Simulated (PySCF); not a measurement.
H4GeMgO, singlet, at a GFN2-xTB geometry (such geometries of metal compounds can be far from the true shape).

PySCF was given this input:
```python
from pyscf import gto, scf, dft, solvent

mol = gto.M(
    atom='''
Mg   -0.37468771    1.19034191   -0.34392970
O    -0.38229083    2.34629022   -1.57182677
H    -0.39868299    3.01193977   -2.24779444
Ge    0.21173566   -0.97661971    0.52218774
H     1.04710731   -1.82491306   -0.41002720
H     1.03628563   -1.04966037    1.78938361
H    -0.90567190   -1.93996052    0.86020097
''',
    basis='6-31g*',
    verbose=4,
)

mf = dft.RKS(mol)
mf.xc = 'b3lyp'
mf = mf.PCM()
mf.with_solvent.method = 'IEF-PCM'
mf.with_solvent.eps = 1.8819
mf.kernel()
```

Problem. What dipole moment does B3LYP/6-31G*, IEF-PCM(n-hexane) (PySCF) give?

Solution. 2.82 D

Problem. Estimate the HOMO-LUMO gap that B3LYP/6-31G*, IEF-PCM(n-hexane) returns for this input.

Solution. 5.98 eV

Problem. Estimate the nuclear repulsion energy that B3LYP/6-31G*, IEF-PCM(n-hexane) returns for this input.

Solution. 201.8164 Eh
